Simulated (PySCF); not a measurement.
## Electron correlation in Ra (radium, neutral)

[Rn] 7s1 8s1, high-spin 3S determinant (an excited configuration). All numbers are calculated (PySCF 2.14, the spin-free X2C one-electron Hamiltonian (Gaussian nucleus), in aug-cc-pVDZ-X2C (9s8p6d1f, 70 functions)). Frozen: [Rn]; 2 electrons correlated.

With two correlated electrons CCSD is exact within the correlated space (frozen core and kept virtual orbitals).

| level | correlation energy (mhartree) |
| --- | --- |
| CCSD | -4.00 |

Diagnostics: T1 = 0.016, D1 = 0.0312, largest double amplitude 0.069.

Is a single reference adequate?

Yes, within this model without spin-orbit coupling: T1 lies below 0.03 and no double amplitude reaches 0.07.
